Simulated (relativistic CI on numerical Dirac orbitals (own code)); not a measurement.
Sensitivity of the levels of Es⁷⁹⁺ to α and to the nuclear radius

Method of calculation: Dirac-Coulomb-Breit CI, orbitals from a KLI potential per configuration, derivatives by finite differences, unscaled Slater integrals, QED left out (own radial code, finite nucleus).

Configuration list (outside the closed core [Ne]): 3s²3p⁶3d², 3s²3p⁵3d³, 3s3p⁶3d³, 3s²3p⁶3d4s, 3s²3p⁶3d4p, 3s²3p⁶4s². Double excitations out of closed p, d and f shells are left out; levels of such configurations are missing from the list, as are those of other unlisted configurations, and high levels can miss mixing partners.

With x = (α/α₀)² − 1 an excitation energy changes as ω = ω₀ + qx; K = 2q/ω₀ is the relative enhancement. Terms are leading LS components, so labels can repeat. The field-shift factor is F = δν/δ⟨r²⟩ for the transition from the lowest level.

Lowest level 3s²3p⁶3d² ³F2.

| Level | ω₀ (cm⁻¹) | q (cm⁻¹) | K | F (GHz/fm²) |
| --- | --- | --- | --- | --- |
| 3s²3p⁶3d² ³P0 | 302028 | 40630 | 0.269 | 8.92 |
| 3s²3p⁶3d² ³F3 | 2320074 | 2.456e+06 | 2.12 | 267 |
| 3s²3p⁶3d² ³P2 | 2444000 | 2.46e+06 | 2.01 | 265 |
| 3s²3p⁶3d² ¹G4 | 2480160 | 2.445e+06 | 1.97 | 269 |
| 3s²3p⁶3d² ³P1 | 2514734 | 2.486e+06 | 1.98 | 266 |
| 3s²3p⁵3d³ ³D°2 | 3288894 | 370600 | 0.225 | 219 |
| 3s²3p⁵3d³ ³P°1 | 3376067 | 399600 | 0.237 | 223 |
| 3s²3p⁵3d³ ³F°3 | 3402537 | 358700 | 0.211 | 220 |
| 3s²3p⁵3d³ ³P°0 | 3404161 | 390500 | 0.229 | 222 |
| 3s²3p⁶3d² ³F4 | 4732103 | 4.911e+06 | 2.08 | 533 |
| 3s²3p⁶3d² ¹D2 | 4845137 | 4.933e+06 | 2.04 | 532 |
| 3s²3p⁶3d² ¹S0 | 5136906 | 4.948e+06 | 1.93 | 544 |
| 3s²3p⁵3d³ ⁵F°3 | 5491261 | 2.809e+06 | 1.02 | 482 |
| 3s²3p⁵3d³ ⁵G°4 | 5554426 | 2.796e+06 | 1.01 | 483 |
| 3s²3p⁵3d³ ³P°2 | 5578462 | 2.812e+06 | 1.01 | 482 |
| 3s²3p⁵3d³ ³H°6 | 5627519 | 2.742e+06 | 0.975 | 482 |
| 3s²3p⁵3d³ ⁵D°2 | 5628167 | 2.828e+06 | 1 | 485 |
| 3s²3p⁵3d³ ⁵D°1 | 5637945 | 2.823e+06 | 1 | 481 |
| 3s²3p⁵3d³ ³G°5 | 5640932 | 2.77e+06 | 0.982 | 483 |
| 3s²3p⁵3d³ ³G°3 | 5663158 | 2.8e+06 | 0.989 | 484 |
| 3s²3p⁵3d³ ⁵D°0 | 5666566 | 2.819e+06 | 0.995 | 483 |
| 3s²3p⁵3d³ ³F°4 | 5666586 | 2.785e+06 | 0.983 | 484 |
| 3s²3p⁵3d³ ³G°4 | 5738413 | 2.787e+06 | 0.971 | 486 |

At this charge energies of transitions that change n are usually good to better than 1 %, and those within a shell (Δn = 0) to a few per cent.
